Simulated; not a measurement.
Two isomers of C2H4F2OSi: A = `F[C@@H]1CO[Si@H]1F`, B = `F[C@@H]1C[Si@@H](F)O1`.

Calculated with an electronic-structure code (gas phase, PBE0-D4/def2-TZVP geometries, no zero-point term in ΔE). CCSD(T)/CBS is the MP2 limit (def2-TZVPP, def2-QZVPP) plus CCSD(T) − MP2 in def2-TZVPP, frozen cores. Functionals use def2-TZVPP. B3LYP here is the variant with VWN-RPA as its local correlation; programs differ in this.

(1) Which is lower in electronic energy at CCSD(T)/CBS, and by how much? (An estimate is asked.)

(2) Give E(B) − E(A) in kcal/mol with PBE0-D4, HF/def2-TZVPP, ωB97M-V, B3LYP-D4, r2SCAN-D4, B2PLYP, PBE-D4. (An estimate is asked.)

Largest T1 diagnostic: 0.012.

Results:

(1) The program gave: B, by 16.2 kcal/mol.

(2) The program gave: PBE0-D4 -16.3, HF/def2-TZVPP -16.1, ωB97M-V -16.3, B3LYP-D4 -15.0, r2SCAN-D4 -17.0, B2PLYP -15.8, PBE-D4 -15.6. None reverses the order clearly.

From PBE to PBE0 (25 % exact exchange), in def2-TZVPP and without D4, E(B) − E(A) moves by −0.7 kcal/mol.

Wall times of runs on species here (10 atoms): PBE-D4/def2-TZVPP single point (2 runs), 1.8 to 2.6 s each; CCSD(T)/def2-TZVPP single point (2 runs), 1.8 to 3.4 min each. They ran on 4 threads of Arm Neoverse V1 or Intel Xeon Platinum 8488C. The hosts were shared with other jobs. The program was a development build.
